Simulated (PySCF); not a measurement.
## Dipole moment and polarisability of 1,6-heptadiene

Species: 1,6-heptadiene, C₇H₁₂.
Atom-mapped SMILES: `[CH2:1]=[CH:2][CH2:3][CH2:4][CH2:5][CH:6]=[CH2:7]` (hydrogens: H8, H9 on C1; H10 on C2; H11, H12 on C3; H13, H14 on C4; H15, H16 on C5; H17 on C6; H18, H19 on C7)

Geometry (GFN2-xTB, Å), atoms numbered from 1 in this order:
```xyz
19
C7H12 angstrom
C      3.1615   -0.2263    1.7580
C      2.0656    0.4633    1.5040
C      0.7024   -0.1319    1.3541
C      0.1316    0.1376   -0.0413
C     -1.2713   -0.4547   -0.2049
C     -1.8091   -0.1964   -1.5758
C     -2.9021    0.4961   -1.8341
H      4.1265    0.2430    1.8489
H      3.1390   -1.2959    1.8907
H      2.1157    1.5368    1.3723
H      0.0337    0.3084    2.1000
H      0.7464   -1.2083    1.5319
H      0.0875    1.2154   -0.2148
H      0.7993   -0.2929   -0.7914
H     -1.2207   -1.5348   -0.0362
H     -1.9408   -0.0257    0.5435
H     -1.2226   -0.6114   -2.3860
H     -3.2502    0.6657   -2.8390
H     -3.5022    0.9214   -1.0459
```

Level: PBE0/def2-SVPD (PySCF), static field, nuclei fixed, core orbitals frozen in the response. The polarisability tensor in these axes (au):

```
x   108.69  -9.91  18.69
y    -9.91  74.15  -4.33
z    18.69  -4.33  80.37
```

Question: What are the eigenvalues, a third of the trace, and Δα (Δα² = ½Σ(αi − αj)² over the three pairs)?

Answer: Principal values 70.77, 71.94 and 120.49 au; mean 87.73 au = 13.00 Å³ = 14.47 × 10⁻⁴⁰ C²·m²/J; Δα = 49.15 au (56 % of the mean).

Question: What is the dipole moment?

Answer: 0.14 D at this geometry.

Question: Refractivity n − 1 of an ideal gas of it at 298.15 K and 1 atm, from the electronic α?

Answer: N = p/kT = 2.4615 × 10¹⁹ cm⁻³, so n − 1 = 2π × N × 13.00 × 10⁻²⁴ cm³ = 2011 × 10⁻⁶ at long wavelengths.

Question: Give the principal axes and the span of the nuclei along them.

Answer: Largest value along (0.87, -0.23, 0.43), where the nuclei span 8.56 Å; middle along (-0.05, 0.83, 0.55), 3.67 Å; least along (-0.48, -0.50, 0.72), 2.16 Å. The response follows the extents in order.

Question: Sum over states: ᾱ = Σ f/ω², ω in Eh. What share falls to these 6 lowest TDDFT singlets (eV, f)? 6.96, 0.4029; 7.15, 0.0002; 7.16, 0.0316; 7.32, 0.0230; 7.57, 0.0125; 7.66, 0.1110.

Answer: They add up to 8.50 au, 9.7 % of the 87.73 au; the largest single term is 6.15 au, from the state at 6.96 eV. Terms in order: 6.15, 0.00, 0.46, 0.32, 0.16, 1.40 au. Higher excitations give the rest. The strengths listed sum to 0.581.

Question: What molar refraction does this α imply?

Answer: Lorentz–Lorenz: R = (4π/3)N_A α = 2.5225 cm³/(mol·Å³) × 13.00 Å³ = 32.8 cm³/mol, in the limit of long wavelengths.

Question: Find the Langevin capture rate constant for NH4+ (18.034 u) meeting this molecule (96.094 u), k = 2.342 × 10⁻⁹ cm³/s × √(α in Å³ / reduced mass in u).

Answer: The reduced mass is 15.18 u, so k = 2.17 × 10⁻⁹ cm³/s.

Geometry: GFN2-xTB, one conformer, isolated molecule.

The run behind these numbers computed excited states as well. Hardware: one thread, Arm Neoverse V1 (aarch64), no GPU, on a shared host. Cost: 39 s of wall time, 0.89 GiB resident at most.
